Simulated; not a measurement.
Consider the formal exchange of groups at the Si–O bond: `NC(F)O[SiH3]` + `C=C(C)CS` → `C=C(C)[SiH3]` + `NC(F)OCS`.

Isolated molecules relaxed with PBE0-D4/def2-TZVP; ΔE leaves out vibrations. CCSD(T)/CBS adds triple-zeta CCSD(T) − MP2 to the extrapolated MP2 energy (def2 sets, frozen cores). Functionals use def2-TZVPP. B3LYP here is the variant with VWN-RPA as its local correlation; programs differ in this. Each species was taken in one conformer, which may not be the lowest.

```csv
level,ΔE (kJ/mol),difference from CCSD(T)/CBS
PBE-D4,129.7,-15.5
r2SCAN-D4,140.3,-4.9
PBE0-D4,136.3,-8.9
B3LYP-D4,141.0,-4.2
ωB97X-V,138.8,-6.4
ωB97M-V,141.1,-4.1
B2PLYP,143.3,-1.9
PBE,127.9,-17.3
r2SCAN,139.9,-5.3
PBE0,134.7,-10.5
B3LYP,138.0,-7.2
HF/def2-TZVPP,149.3,4.1
MP2/def2-TZVPP,151.9,6.7
SCS-MP2/def2-TZVPP,149.4,4.2
CCSD/def2-TZVPP,144.6,-0.6
CCSD(T)/def2-TZVPP,143.0,-2.2
HF/def2-QZVPP,150.3,5.1
MP2/def2-QZVPP,153.5,8.3
SCS-MP2/def2-QZVPP,150.9,5.7
HF/CBS(def2),150.4,5.2
MP2/CBS(def2),154.1,8.9
CCSD/CBS(def2),146.8,1.6
CCSD(T)/CBS,145.2,0
```

Largest T1 diagnostic among the species: 0.012.

From PBE to PBE0 (25 % exact exchange), in def2-TZVPP and without D4, ΔE moves by +6.8 kJ/mol.

CCSD(T)/CBS has its own doubt, a few kJ/mol and more with outer-core shells, so smaller differences from it don't rank the levels.

Wall-clock times of runs on species here (11 to 13 atoms): PBE-D4/def2-TZVPP single point (4 runs), 1.9 to 3.6 s each; B3LYP-D4/def2-TZVPP single point (4 runs), 3.5 to 6 s each; MP2/def2-QZVPP single point (4 runs), 18 to 29 s each; CCSD(T)/def2-TZVPP single point (4 runs), 2.4 to 5.9 min each. They ran on 2 to 4 threads of Arm Neoverse V2 or Intel Xeon Platinum 8375C. The hosts were shared, and the program was a development build.
